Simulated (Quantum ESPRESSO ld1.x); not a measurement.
Results of a calculation; reference values are marked as such.
Species: Er IX. Configuration: [Kr] 4d10 4f10 5s2 5p2. Level of theory: scalar-relativistic Kohn-Sham, LDA (Slater exchange, VWN5 correlation), spin-unpolarised, spherical densities, point nucleus (ld1.x of Quantum ESPRESSO 7.5).

Radial electron density D(r) = 4 pi r^2 rho(r):

r (bohr),D(r) (e/bohr)
0.003626,34.75
0.004837,48.55
0.006451,64.26
0.008673,79.62
0.01157,89.61
0.01543,91.09
0.02058,85.19
0.02745,81.04
0.0369,91.06
0.04922,112.6
0.06564,122.1
0.08755,105.6
0.1168,92.86
0.157,106.6
0.2094,99.53
0.2793,60.69
0.3725,52.00
0.4968,59.18
0.6627,40.18
0.8909,18.41
1.188,8.618
1.585,2.960
2.114,0.4496
2.819,0.02150
3.79,0.0001965

D(r) has 4 maxima, at r = 0.0140, 0.0631, 0.174, 0.474 bohr, and minima at 0.0268, 0.114, 0.338 bohr, inside which lie 1.92, 11.09, 29.62 electrons.

The calculation behind this took 1.4 s on one thread (processor not recorded).
